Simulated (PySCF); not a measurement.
## Adiabatic ionisation energy: calculation against experiment

Energies: ωB97X-D3(BJ)/ma-def2-TZVP (PySCF, density fitting, integration grid level 2) on PBE0-D3(BJ)/def2-SVP structures. Zero-point energies come from unscaled PBE0-D3(BJ)/def2-SVP harmonic frequencies.

| molecule | computed / eV | measured / eV | difference |
| --- | --- | --- | --- |
| pyrrole, `c1cc[nH]c1` (C4H5N) | 8.10 | 8.21 | -0.11 |
| dimethylphosphine, `CPC` (C2H7P) | 8.28 | 8.47 | -0.19 |
| `C[Si](C)(C)C#P` (C4H9PSi) | 9.49 | 9.60 | -0.11 |
| acetone, `CC(C)=O` (C3H6O) | 9.61 | 9.70 | -0.10 |
| 1-bromopropane, `CCCBr` (C3H7Br) | 10.27 | 10.18 | 0.09 |

Measured values: NIST Chemistry WebBook, evaluated or the median of agreeing entries. Mean signed difference -0.08 eV, mean absolute 0.12 eV, over these rows.

Notes. `C[Si](C)(C)C#P` (C4H9PSi): C1 and C3 are equivalent in the parent, but the relaxed radical cation is symmetry-broken (C3v to Cs), as a Jahn-Teller-type distortion or an artefact of the method; its spin populations, distances and adiabatic value belong to that structure; 1-bromopropane: the relaxed radical cation lies 0.03 eV above the vertical state, which can't hold for one state at its own minimum: the structure, made at another level, misses this level's minimum.

**Question.** What do calculation and experiment give for `C=C=C=O` (C3H2O)?

**Answer.** Computed 8.99 eV, measured 9.15 eV.

Differences come from unrounded values, so a last digit can differ from that of the printed terms.

Cost: 6 timed runs behind this (inputs of 6 to 15 atoms) took 1.8 to 27 min of wall time each (median 9.5 min), on one thread of various Arm Neoverse and Intel Xeon processors. The hosts were shared, so the times are rough.
